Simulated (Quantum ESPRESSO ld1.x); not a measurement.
Values are calculated unless marked as measured or tabulated.
ld1.x (Quantum ESPRESSO 7.5) input

```
 &input
    zed=91.0,
    iswitch=1,
    rel=0,
    dft='REVPBE',
    config='[Rn] 5f2 6d1 7s2',
    verbosity='high',
    prefix='ld1',
    max_out_wfc=37,
    file_charge='ld1.rho',
 /
```

Command: `OMP_NUM_THREADS=1 ld1.x < ld1.in > ld1.out`

Output (excerpt):

```
     Program LD1 v.7.5 starts

     --------------------------- All-electron run ----------------------------

     atomic number is 91.00
     dft =REVPBE   lsd =0 sic =0 latt =0  beta=0.20 tr2=1.0E-14
     Exchange-correlation= REVPBE
                           (   1   4   4   4   0   0   0)
     mesh =2015 r(mesh) =  99.59784 a.u. xmin = -7.00 dx = 0.00800
     1 Ry =  13.60569312 eV

     n l     nl                  e(Ry)          e(Ha)          e(eV)
     1 0     1S 1( 2.00)   -7217.163009137   -3608.581504569 -98194.5051209
     2 0     2S 1( 2.00)   -1248.343760242    -624.171880121 -16984.5821139
     2 1     2P 1( 6.00)   -1207.181076598    -603.590538299 -16424.5352721
     3 0     3S 1( 2.00)    -313.067424062    -156.533712031  -4259.4992986
     3 1     3P 1( 6.00)    -293.007955982    -146.503977991  -3986.5763317
     4 0     4S 1( 2.00)     -78.233752093     -39.116876046  -1064.4244228
     4 1     4P 1( 6.00)     -69.025386196     -34.512693098   -939.1382223
     3 2     3D 1(10.00)    -255.562785714    -127.781392857  -3477.1088361
     5 0     5S 1( 2.00)     -16.948666582      -8.474333291   -230.5983564
     5 1     5P 1( 6.00)     -13.431070569      -6.715535285   -182.7390245
     4 2     4D 1(10.00)     -51.882681246     -25.941340623   -705.8998394
     6 0     6S 1( 2.00)      -2.563679496      -1.281839748    -34.8806365
     5 2     5D 1(10.00)      -7.319628837      -3.659814418    -99.5886237
     4 3     4F 1(14.00)     -28.189386220     -14.094693110   -383.5361382
     6 1     6P 1( 6.00)      -1.592233943      -0.796116972    -21.6634464
     5 3     5F 1( 2.00)      -0.621532565      -0.310766283     -8.4563813
     6 2     6D 1( 1.00)      -0.273314178      -0.136657089     -3.7186288
     7 0     7S 1( 2.00)      -0.246834644      -0.123417322     -3.3583564

     final scf error:  1.5E-15 reached in  61 iterations

     Etot =  -50022.952355 Ry,  -25011.476178 Ha, -680596.938849 eV

     Ekin =   50012.718399 Ry,   25006.359200 Ha,  680457.698784 eV
     Encl = -118666.963941 Ry,  -59333.481970 Ha,-1614546.295216 eV
     Eh   =   19486.794123 Ry,    9743.397061 Ha,  265131.340786 eV
     Exc  =    -855.500936 Ry,    -427.750468 Ha,  -11639.683203 eV

     normalization and overlap integrals

     s(1S/1S) =  1.000000  <r> =   0.0166  <r2> =    0.0004  r(max) =   0.0111
     s(2S/2S) =  1.000000  <r> =   0.0696  <r2> =    0.0057  r(max) =   0.0599
     s(2P/2P) =  1.000000  <r> =   0.0587  <r2> =    0.0042  r(max) =   0.0464
     s(3S/3S) =  1.000000  <r> =   0.1734  <r2> =    0.0342  r(max) =   0.1616
     s(3P/3P) =  1.000000  <r> =   0.1645  <r2> =    0.0313  r(max) =   0.1515
     s(4S/4S) =  1.000000  <r> =   0.3710  <r2> =    0.1547  r(max) =   0.3539
     s(4P/4P) =  1.000000  <r> =   0.3707  <r2> =    0.1556  r(max) =   0.3510
     s(3D/3D) =  1.000000  <r> =   0.1426  <r2> =    0.0237  r(max) =   0.1183
     s(5S/5S) =  1.000000  <r> =   0.7710  <r2> =    0.6631  r(max) =   0.7328
     s(5P/5P) =  1.000000  <r> =   0.8054  <r2> =    0.7269  r(max) =   0.7566
     s(4D/4D) =  1.000000  <r> =   0.3676  <r2> =    0.1551  r(max) =   0.3373
     s(6S/6S) =  1.000000  <r> =   1.7218  <r2> =    3.3069  r(max) =   1.5796
     s(5D/5D) =  1.000000  <r> =   0.9013  <r2> =    0.9210  r(max) =   0.8131
     s(4F/4F) =  1.000000  <r> =   0.3560  <r2> =    0.1481  r(max) =   0.2874
     s(6P/6P) =  1.000000  <r> =   1.9375  <r2> =    4.2169  r(max) =   1.7249
     s(5F/5F) =  1.000000  <r> =   1.3724  <r2> =    2.2960  r(max) =   1.0337
     s(6D/6D) =  1.000000  <r> =   3.0144  <r2> =   10.7536  r(max) =   2.3190
     s(7S/7S) =  1.000000  <r> =   4.7650  <r2> =   25.5721  r(max) =   4.1584

     ------------------------ End of All-electron run ------------------------
```

Run on one thread of a shared host, so times are rough (Intel(R) Xeon(R) Processor @ 2.60GHz): 0.53 s of CPU time, 1.5 s wall, 61 iterations on 2015 mesh points.
